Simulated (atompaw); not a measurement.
**Pseudopotential generation for Ba: PAW (atompaw), PBE, scalar-relativistic.**

The input file (atompaw 4.2.0.5):

```
Ba 56
GGA-PBE scalarrelativistic loggrid 2001 logderivrange -2 5 176
6 6 5 0 0 0
6 1 0
5 2 0
0 0 0
c
c
c
c
c
v
c
c
c
c
v
c
c
v
2
3.00 2.90 2.60 1.55
y
2.25
n
y
0.25
n
y
0.15
n
custom rrkj gramschmidtortho sinc
3 -0.5 vpsmatchnc
1.70
1.70
3.00
3.00
3.00
3.00
PWSCFOUT
UPFDX 0.0125d0 UPFXMIN -7.d0 UPFZMESH 56.d0
END
```

Command:

```bash
atompaw < Ba.input > Ba.log
```

The program printed (summary file):

```
[... start of the log left out ...]
   Valence                  :     -395.36883590800039

 PAW parameters:
       lmax =            2
         rc =    3.0123612551233894
        irc =         1512
   rc_shape =    2.9130265075275181
    rc_vloc =    2.6166396948523389
    rc_core =    1.5508244264770725
   Vloc: VPS match (norm-conservation) with l= 3;e=  -5.0000E-01
   Projector type: RRKJ pseudization + Gram-Schmidt ortho.
   Sinc^2 compensation charge shape zeroed at   2.9130E+00

 Number of basis functions     6
 No.   n  nodes  l      Energy         Cp coeff         Occ
  1    6    5    0   -0.2374006E+00  0.1000000E+01  0.2000000E+01
  2  999    6    0    0.2250000E+01  0.1151992E-02  0.0000000E+00
  3    6    4    1   -0.9136857E-01  0.1000000E+01  0.0000000E+00
  4  999    5    1    0.2500000E+00 -0.6833227E-03  0.0000000E+00
  5    5    2    2   -0.1483609E+00  0.1000000E+01  0.0000000E+00
  6  999    3    2    0.1500000E+00  0.3404752E-02  0.0000000E+00

 Eigenvalues of overlap operator (in the basis of projectors):
    1       -4.49438707E+00
    2        1.19961290E-01
    3        1.29168541E-01
    4        6.75746022E-01
    5        2.21411495E+01
    6        6.72422823E+01

The overlap operator has at least one negative eigenvalue!
It might be not positive definite...
Program is stopping.
This probably means that your projectors are too similar
or that your PAW basis is incomplete.
Advice: try to change your input parameters (f.i. : reference energies).
```

The run stopped because the overlap operator built from these waves and projectors is not positive definite.

The run took about 15 s on one core of a shared server CPU.
